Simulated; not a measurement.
Stepwise reaction of `CO[SiH3]` with hydrogen chloride, as a gas-phase model of exchange steps in deposition or etching. ΔE in kJ/mol; ΔG adds harmonic PBE0-D4 terms to CCSD(T)/CBS, at 1 bar.

Isolated molecules relaxed with PBE0-D4/def2-TZVP; ΔE leaves out vibrations. CBS: MP2 limit from def2 TZ/QZ plus the TZ coupled-cluster correction, frozen cores. This one scheme is used for every species. DFT in def2-TZVPP. B3LYP here is the variant with VWN-RPA as its local correlation; programs differ in this. One conformer a species, not always the lowest.

```json
{"step": "1", "reaction": "`CO[SiH3]` + HCl → `CO[SiH2]Cl` + H₂", "PBE-D4": "-93.7", "B3LYP-D4": "-92.5", "ωB97M-V": "-94.6", "CCSD(T)/CBS": "-94.0", "ΔG(600 K)": "-84.2"}
{"step": "2", "reaction": "`CO[SiH2]Cl` + HCl → `CO[SiH](Cl)Cl` + H₂", "PBE-D4": "-90.2", "B3LYP-D4": "-88.5", "ωB97M-V": "-90.5", "CCSD(T)/CBS": "-88.9", "ΔG(600 K)": "-80.0"}
```

**Question.** Give the row of step 3, `CO[SiH](Cl)Cl` + HCl → `CO[Si](Cl)(Cl)Cl` + H₂. (Best estimate.)

**Answer.** The calculation gave: 
```tsv
step	reaction	PBE-D4	B3LYP-D4	ωB97M-V	CCSD(T)/CBS	ΔG(600 K)
3	`CO[SiH](Cl)Cl` + HCl → `CO[Si](Cl)(Cl)Cl` + H₂	-74.4	-72.7	-74.8	-73.0	-64.3
```

**Question.** By hand: ΔE of the 3 steps together at CCSD(T)/CBS.

**Answer.** (-94.0) + (-88.9) + (-73.0) = -255.9 kJ/mol, or -85.3 kJ/mol a step.

In ΔE each step is higher than the one before. All are downhill at CCSD(T)/CBS. ΔG lies between -84.2 and -64.3 kJ/mol a step. PBE-D4 differs from CCSD(T)/CBS by -1.4 to 0.3 kJ/mol a step. Isolated molecules leave out the surface, adducts and barriers. Largest T1 diagnostic: 0.011.

Wall-clock times of runs on species here (2 to 9 atoms): PBE-D4/def2-TZVPP single point (6 runs), 0.1 to 3.2 s each; B3LYP-D4/def2-TZVPP single point (6 runs), 0.1 to 7.5 s each; PBE0-D4/def2-TZVP relaxation (6 runs), 0.15 to 55 s each; PBE0-D4/def2-TZVP vibrational analysis (6 runs), 0.15 s to 3.6 min each. They ran on 2 to 4 threads of Arm Neoverse V1 (where recorded). Some hosts were shared with other jobs. The program was a development build.
